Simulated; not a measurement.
Input (r2SCANh/def2-TZVPD):

Input:
```yaml
crystal:
  periodic: [false, false, false]
  atoms:
    - {symbol: Au, position_ang: [-0.00000000, -0.00000000, -0.38970877]}
    - {symbol: O, position_ang: [0.00000000, 0.00000000, 2.67694241]}
    - {symbol: C, position_ang: [0.00000000, 0.00000000, 1.56190893]}
basis:
  gaussian:
    orbitals: def2-TZVPD
hamiltonian:
  xc: {name: r2SCANh}
total_charge: 1
output: {forces: true}
```

End of the output:

```
integrals: 0.04 GiB planned
726 factors; their error is unknown
mean field: 0.39 GiB planned
mean field evaluation 1: about -6762.0038 eV, gradient 6.9e1 eV
mean field evaluation 2: about -6743.2367 eV, gradient 1.2e2 eV
mean field evaluation 4: about -6769.3867 eV, gradient 5.1e0 eV
mean field evaluation 8: about -6769.4240 eV, gradient 2.4e-2 eV
mean field evaluation 16: about -6769.4443 eV, gradient 3.2e-5 eV
mean field -6769.44434083 eV, -248.7724910312 hartree, gradient 3.2e-5 eV, S^2 0.000000; 0 other end points of the search recorded, 0 dependent functions left out
the calculation of the forces begins
reference -6769.44435119 eV, -248.7724914122 hartree; 16, 16 occupied and 104, 104 virtual orbitals, 726 factors
Total energy: -6769.44435119 eV, -248.7724914122 hartree
Atom 0 at    -0.000000    -0.000000    -0.389709 Å, force     0.000000    -0.000000     0.729462 eV/Å
Atom 1 at     0.000000     0.000000     2.676942 Å, force     0.000000    -0.000000    -0.068845 eV/Å
Atom 2 at     0.000000     0.000000     1.561909 Å, force    -0.000000     0.000000    -0.660617 eV/Å
Dipole moment:     0.000000     0.000000    -0.016701 e Å
```
